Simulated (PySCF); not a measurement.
PySCF input for B(Br)(Et)(OH) (C2H6BBrO), SMILES BrB(O)CC, ωB97X/def2-TZVP. Geometry: B3LYP-D3(BJ)/def2-SVP. Other conformers were not sampled.

```python
import numpy as np
from pyscf import gto, scf, dft, lo
from pyscf.data import radii
from pyscf.prop.polarizability import rks as pol

mol = gto.M(
    atom='''
    B     0.62384607    0.63781836   -0.12505345
    Br   -0.86821607   -0.27081815    0.77925794
    C     0.97111827    0.31571646   -1.61900792
    C     0.86624302   -1.14935880   -2.05980146
    H     1.97681350    0.72049894   -1.82717723
    H     0.27702771    0.93233925   -2.22505973
    H    -0.14743778   -1.54483948   -1.89375500
    H     1.56235139   -1.79001048   -1.49467525
    H     1.10328060   -1.26515864   -3.12903543
    O     1.31082816    1.56602929    0.56606929
    H     0.98550362    1.71033380    1.46524370
    ''',
    basis='def2-TZVP',
    charge=0,
    spin=0,
    max_memory=1600,
    verbose=4,
)
mf = dft.RKS(mol, xc='wb97x').density_fit(auxbasis='def2-universal-jkfit')
mf.grids.level = 3
mf.conv_tol = 1e-10
mf.max_cycle = 100
mf.kernel()
mf.analyze()

# [left out here: the lines that compute and print the populations, bond orders and multipoles]
```

Log of the run:

```
PySCF version 2.14.0

[INPUT] verbose = 4
[INPUT] num. atoms = 11
[INPUT] num. electrons = 66
[INPUT] charge = 0
[INPUT] spin (= nelec alpha-beta = 2S) = 0
[INPUT] symmetry False subgroup None
[INPUT] Mole.unit = angstrom
[INPUT] Symbol           X                Y                Z      unit          X                Y                Z       unit  Magmom
[INPUT]  1 B      0.623846070000   0.637818360000  -0.125053450000 AA    1.178898216186   1.205302017619  -0.236316771432 Bohr   0.0
[INPUT]  2 Br    -0.868216070000  -0.270818150000   0.779257940000 AA   -1.640690589246  -0.511772133061   1.472584086993 Bohr   0.0
[INPUT]  3 C      0.971118270000   0.315716460000  -1.619007920000 AA    1.835147564861   0.596617642417  -3.059481562302 Bohr   0.0
[INPUT]  4 C      0.866243020000  -1.149358800000  -2.059801460000 AA    1.636962065116  -2.171973350859  -3.892460630379 Bohr   0.0
[INPUT]  5 H      1.976813500000   0.720498940000  -1.827177230000 AA    3.735636114343   1.361545669639  -3.452864545741 Bohr   0.0
[INPUT]  6 H      0.277027710000   0.932339250000  -2.225059730000 AA    0.523506500815   1.761865837682  -4.204753500499 Bohr   0.0
[INPUT]  7 H     -0.147437780000  -1.544839480000  -1.893755000000 AA   -0.278617024614  -2.919323523616  -3.578678297026 Bohr   0.0
[INPUT]  8 H      1.562351390000  -1.790010480000  -1.494675250000 AA    2.952416237434  -3.382629567301  -2.824526867666 Bohr   0.0
[INPUT]  9 H      1.103280600000  -1.265158640000  -3.129035430000 AA    2.084898172546  -2.390803333727  -5.913019996761 Bohr   0.0
[INPUT] 10 O      1.310828160000   1.566029290000   0.566069290000 AA    2.477106218768   2.959366461147   1.069715925627 Bohr   0.0
[INPUT] 11 H      0.985503620000   1.710333800000   1.465243700000 AA    1.862331936567   3.232062463587   2.768909298744 Bohr   0.0

nuclear repulsion = 303.180333109659
number of shells = 84
number of NR pGTOs = 335
number of NR cGTOs = 208
basis = def2-TZVP
ecp = {}


[settings echo left out]
[...]
MO #173 energy= 3.81795154304695   occ= 0
MO #174 energy= 3.88183842314506   occ= 0
MO #175 energy= 3.93357016726054   occ= 0
MO #176 energy= 3.9823442667067    occ= 0
MO #177 energy= 4.03647883088668   occ= 0
MO #178 energy= 4.06013883107357   occ= 0
MO #179 energy= 4.11469703445817   occ= 0
MO #180 energy= 4.14004689172385   occ= 0
MO #181 energy= 4.16036064431757   occ= 0
MO #182 energy= 4.21565128331609   occ= 0
MO #183 energy= 4.24580352679783   occ= 0
MO #184 energy= 4.31729132243006   occ= 0
MO #185 energy= 4.38058874086319   occ= 0
MO #186 energy= 4.44902272910439   occ= 0
MO #187 energy= 4.49060532125432   occ= 0
MO #188 energy= 4.56387722797017   occ= 0
MO #189 energy= 4.62134620839895   occ= 0
MO #190 energy= 4.65175484783639   occ= 0
MO #191 energy= 4.88557651682216   occ= 0
MO #192 energy= 5.33042935754831   occ= 0
MO #193 energy= 5.4392948667104    occ= 0
MO #194 energy= 5.56437311772662   occ= 0
MO #195 energy= 5.66055658786718   occ= 0
MO #196 energy= 5.73847987850733   occ= 0
MO #197 energy= 5.99886328766839   occ= 0
MO #198 energy= 6.38276285986554   occ= 0
MO #199 energy= 6.51085084116011   occ= 0
MO #200 energy= 6.75123419546853   occ= 0
MO #201 energy= 6.77819684084849   occ= 0
MO #202 energy= 6.9655000918753    occ= 0
MO #203 energy= 7.24858692289491   occ= 0
MO #204 energy= 7.64132304342849   occ= 0
MO #205 energy= 14.9737141092983   occ= 0
MO #206 energy= 22.3408580798263   occ= 0
MO #207 energy= 22.4929573610981   occ= 0
MO #208 energy= 43.525547387623    occ= 0
 ** Mulliken pop on meta-lowdin orthogonal AOs  **
 ** Mulliken pop  **
pop of  0 B 1s            1.99972
pop of  0 B 2s            0.76624
pop of  0 B 3s            0.00544
pop of  0 B 4s            0.00035
pop of  0 B 5s            0.00071
pop of  0 B 2px           0.55565
pop of  0 B 2py           0.52602
pop of  0 B 2pz           0.75484
pop of  0 B 3px           0.00851
pop of  0 B 3py           0.00689
pop of  0 B 3pz           0.00639
pop of  0 B 4px           0.00107
pop of  0 B 4py           0.00153
pop of  0 B 4pz           0.00119
pop of  0 B 3dxy          0.00269
pop of  0 B 3dyz          0.00215
pop of  0 B 3dz^2         0.00285
pop of  0 B 3dxz          0.00319
pop of  0 B 3dx2-y2       0.00384
pop of  0 B 4dxy          0.00040
pop of  0 B 4dyz          0.00037
pop of  0 B 4dz^2         0.00029
pop of  0 B 4dxz          0.00040
pop of  0 B 4dx2-y2       0.00031
pop of  0 B 4f-3          0.00049
pop of  0 B 4f-2          0.00085
pop of  0 B 4f-1          0.00049
pop of  0 B 4f+0          0.00061
pop of  0 B 4f+1          0.00041
pop of  0 B 4f+2          0.00028
pop of  0 B 4f+3          0.00039
pop of  1 Br 1s           1.99997
pop of  1 Br 2s           1.99928
pop of  1 Br 3s           1.99825
pop of  1 Br 4s           1.88119
pop of  1 Br 5s           0.00272
pop of  1 Br 6s           0.00180
pop of  1 Br 2px          1.99998
pop of  1 Br 2py          1.99998
pop of  1 Br 2pz          1.99998
pop of  1 Br 3px          1.99974
pop of  1 Br 3py          1.99977
pop of  1 Br 3pz          1.99977
pop of  1 Br 4px          1.62603
pop of  1 Br 4py          1.81304
pop of  1 Br 4pz          1.83026
pop of  1 Br 5px          0.00210
pop of  1 Br 5py          0.00184
pop of  1 Br 5pz          0.00242
pop of  1 Br 6px          0.00018
pop of  1 Br 6py          0.00016
pop of  1 Br 6pz          0.00019
pop of  1 Br 3dxy         1.99991
pop of  1 Br 3dyz         1.99992
pop of  1 Br 3dz^2        1.99992
pop of  1 Br 3dxz         1.99991
pop of  1 Br 3dx2-y2      1.99992
pop of  1 Br 4dxy         0.00322
pop of  1 Br 4dyz         0.00164
pop of  1 Br 4dz^2        0.00089
pop of  1 Br 4dxz         0.00318
pop of  1 Br 4dx2-y2      0.00218
pop of  1 Br 5dxy         0.00016
pop of  1 Br 5dyz         0.00008
pop of  1 Br 5dz^2        0.00026
pop of  1 Br 5dxz         0.00018
pop of  1 Br 5dx2-y2      0.00006
pop of  1 Br 6dxy         0.00002
pop of  1 Br 6dyz         0.00001
pop of  1 Br 6dz^2        0.00002
pop of  1 Br 6dxz         0.00001
pop of  1 Br 6dx2-y2      0.00001
pop of  1 Br 4f-3         0.00026
pop of  1 Br 4f-2         0.00037
pop of  1 Br 4f-1         0.00006
pop of  1 Br 4f+0         0.00020
pop of  1 Br 4f+1         0.00012
pop of  1 Br 4f+2         0.00017
pop of  1 Br 4f+3         0.00017
pop of  2 C 1s            1.99991
pop of  2 C 2s            0.99668
pop of  2 C 3s            0.00176
pop of  2 C 4s            0.00092
pop of  2 C 5s            0.00004
pop of  2 C 2px           1.11146
pop of  2 C 2py           1.03774
pop of  2 C 2pz           1.15494
pop of  2 C 3px           0.00228
pop of  2 C 3py           0.00230
pop of  2 C 3pz           0.00173
pop of  2 C 4px           0.00032
pop of  2 C 4py           0.00035
pop of  2 C 4pz           0.00050
pop of  2 C 3dxy          0.00113
pop of  2 C 3dyz          0.00035
pop of  2 C 3dz^2         0.00098
pop of  2 C 3dxz          0.00051
pop of  2 C 3dx2-y2       0.00097
pop of  2 C 4dxy          0.00020
pop of  2 C 4dyz          0.00038
pop of  2 C 4dz^2         0.00015
pop of  2 C 4dxz          0.00033
pop of  2 C 4dx2-y2       0.00021
pop of  2 C 4f-3          0.00064
pop of  2 C 4f-2          0.00009
pop of  2 C 4f-1          0.00013
pop of  2 C 4f+0          0.00060
pop of  2 C 4f+1          0.00026
pop of  2 C 4f+2          0.00005
pop of  2 C 4f+3          0.00016
pop of  3 C 1s            1.99991
pop of  3 C 2s            1.01895
pop of  3 C 3s            0.00185
pop of  3 C 4s            0.00067
pop of  3 C 5s            0.00002
pop of  3 C 2px           1.13172
pop of  3 C 2py           1.02746
pop of  3 C 2pz           1.11907
pop of  3 C 3px           0.00187
pop of  3 C 3py           0.00238
pop of  3 C 3pz           0.00218
pop of  3 C 4px           0.00019
pop of  3 C 4py           0.00029
pop of  3 C 4pz           0.00028
pop of  3 C 3dxy          0.00067
pop of  3 C 3dyz          0.00064
pop of  3 C 3dz^2         0.00122
pop of  3 C 3dxz          0.00069
pop of  3 C 3dx2-y2       0.00115
pop of  3 C 4dxy          0.00027
pop of  3 C 4dyz          0.00014
pop of  3 C 4dz^2         0.00031
pop of  3 C 4dxz          0.00008
pop of  3 C 4dx2-y2       0.00008
pop of  3 C 4f-3          0.00058
pop of  3 C 4f-2          0.00009
pop of  3 C 4f-1          0.00005
pop of  3 C 4f+0          0.00068
pop of  3 C 4f+1          0.00028
pop of  3 C 4f+2          0.00002
pop of  3 C 4f+3          0.00015
pop of  4 H 1s            0.87126
pop of  4 H 2s            0.00408
pop of  4 H 3s            0.00212
pop of  4 H 2px           0.00064
pop of  4 H 2py           0.00013
pop of  4 H 2pz           0.00010
pop of  5 H 1s            0.86423
pop of  5 H 2s            0.00376
pop of  5 H 3s            0.00207
pop of  5 H 2px           0.00027
pop of  5 H 2py           0.00024
pop of  5 H 2pz           0.00039
pop of  6 H 1s            0.88168
pop of  6 H 2s            0.00349
pop of  6 H 3s            0.00211
pop of  6 H 2px           0.00070
pop of  6 H 2py           0.00017
pop of  6 H 2pz           0.00006
pop of  7 H 1s            0.88797
pop of  7 H 2s            0.00351
pop of  7 H 3s            0.00204
pop of  7 H 2px           0.00033
pop of  7 H 2py           0.00035
pop of  7 H 2pz           0.00020
pop of  8 H 1s            0.88396
pop of  8 H 2s            0.00366
pop of  8 H 3s            0.00204
pop of  8 H 2px           0.00006
pop of  8 H 2py           0.00005
pop of  8 H 2pz           0.00073
pop of  9 O 1s            1.99996
pop of  9 O 2s            1.55477
pop of  9 O 3s            0.00285
pop of  9 O 4s            0.00100
pop of  9 O 5s            0.00003
pop of  9 O 2px           1.75349
pop of  9 O 2py           1.69513
pop of  9 O 2pz           1.44892
pop of  9 O 3px           0.00233
pop of  9 O 3py           0.00251
pop of  9 O 3pz           0.00493
pop of  9 O 4px           0.00046
pop of  9 O 4py           0.00029
pop of  9 O 4pz           0.00033
pop of  9 O 3dxy          0.00324
pop of  9 O 3dyz          0.00141
pop of  9 O 3dz^2         0.00196
pop of  9 O 3dxz          0.00301
pop of  9 O 3dx2-y2       0.00219
pop of  9 O 4dxy          0.00032
pop of  9 O 4dyz          0.00020
pop of  9 O 4dz^2         0.00011
pop of  9 O 4dxz          0.00017
pop of  9 O 4dx2-y2       0.00013
pop of  9 O 4f-3          0.00005
pop of  9 O 4f-2          0.00027
pop of  9 O 4f-1          0.00019
pop of  9 O 4f+0          0.00038
pop of  9 O 4f+1          0.00024
pop of  9 O 4f+2          0.00011
pop of  9 O 4f+3          0.00010
pop of  10 H 1s           0.62101
pop of  10 H 2s           0.00796
pop of  10 H 3s           0.00643
pop of  10 H 2px          0.00109
pop of  10 H 2py          0.00109
pop of  10 H 2pz          0.00089
 [note: PySCF takes these on meta-Lowdin orbitals]
 ** Mulliken atomic charges  **
charge of    0B =      0.34542
charge of    1Br =     -0.17150
charge of    2C =     -0.31808
charge of    3C =     -0.31389
charge of    4H =      0.12168
charge of    5H =      0.12904
charge of    6H =      0.11179
charge of    7H =      0.10561
charge of    8H =      0.10950
charge of    9O =     -0.48108
charge of   10H =      0.36153
Dipole moment(X, Y, Z, Debye):  0.53131,  0.57873,  0.02826
Mulliken charges [ 0.1881 -0.1472 -0.2653 -0.3382  0.1234  0.125   0.1224  0.1184  0.1216
 -0.3929  0.3446] spin [0. 0. 0. 0. 0. 0. 0. 0. 0. 0. 0.]
lowdin charges [-1.0168  0.431  -0.247  -0.301   0.1639  0.1726  0.1219  0.123   0.1185
  0.2172  0.2167] spin [0. 0. 0. 0. 0. 0. 0. 0. 0. 0. 0.]
 [note: plain Lowdin charges, and the Wiberg indices on the same orbitals, depend strongly on the basis; the negative B and positive O and Br here do not reflect the bond polarities]
meta_lowdin charges [ 0.3454 -0.1715 -0.3181 -0.3139  0.1217  0.129   0.1118  0.1056  0.1095
 -0.4811  0.3615] spin [0. 0. 0. 0. 0. 0. 0. 0. 0. 0. 0.]
IAO charges [ 0.3616 -0.1332 -0.4165 -0.3959  0.1519  0.1584  0.1395  0.1339  0.1386
 -0.5187  0.3803] spin [0. 0. 0. 0. 0. 0. 0. 0. 0. 0. 0.]
bond order B1-Br2: Mayer 1.214, Wiberg (Lowdin) 1.897
bond order B1-C3: Mayer 1.041, Wiberg (Lowdin) 1.260
bond order Br2-C3: Mayer -0.011, Wiberg (Lowdin) 0.105
bond order B1-C4: Mayer 0.018, Wiberg (Lowdin) 0.195
bond order C3-C4: Mayer 0.948, Wiberg (Lowdin) 1.255
bond order B1-H5: Mayer 0.007, Wiberg (Lowdin) 0.124
bond order C3-H5: Mayer 0.956, Wiberg (Lowdin) 0.803
bond order B1-H6: Mayer 0.037, Wiberg (Lowdin) 0.138
bond order C3-H6: Mayer 0.934, Wiberg (Lowdin) 0.788
bond order C4-H7: Mayer 0.976, Wiberg (Lowdin) 0.903
bond order C4-H8: Mayer 0.980, Wiberg (Lowdin) 0.906
bond order C4-H9: Mayer 0.981, Wiberg (Lowdin) 0.910
bond order B1-O10: Mayer 1.427, Wiberg (Lowdin) 2.063
bond order Br2-O10: Mayer 0.020, Wiberg (Lowdin) 0.111
bond order C3-O10: Mayer -0.014, Wiberg (Lowdin) 0.109
bond order B1-H11: Mayer 0.027, Wiberg (Lowdin) 0.153
bond order O10-H11: Mayer 0.856, Wiberg (Lowdin) 0.929
dipole / D [0.5313 0.5787 0.0283] traceless quadrupole (Buckingham) / D A [[-3.3049 -1.8315  1.1567]
 [-1.8315 -0.9385  2.9857]
 [ 1.1567  2.9857  4.2434]]
ESP charges [ 0.2677 -0.2055  0.1569 -0.4591  0.0236  0.015   0.1103  0.1272  0.1068
 -0.5646  0.4217]
Isotropic polarizability 60.5113411033
Polarizability anisotropy 4.89435573189
 [note: PySCF forms this from the diagonal elements only, so it depends on the orientation; the off-diagonal elements (xy 6.14, xz -7.20, yz 2.42 bohr^3) make the true anisotropy much larger]
```

The calculation finished and met its thresholds.
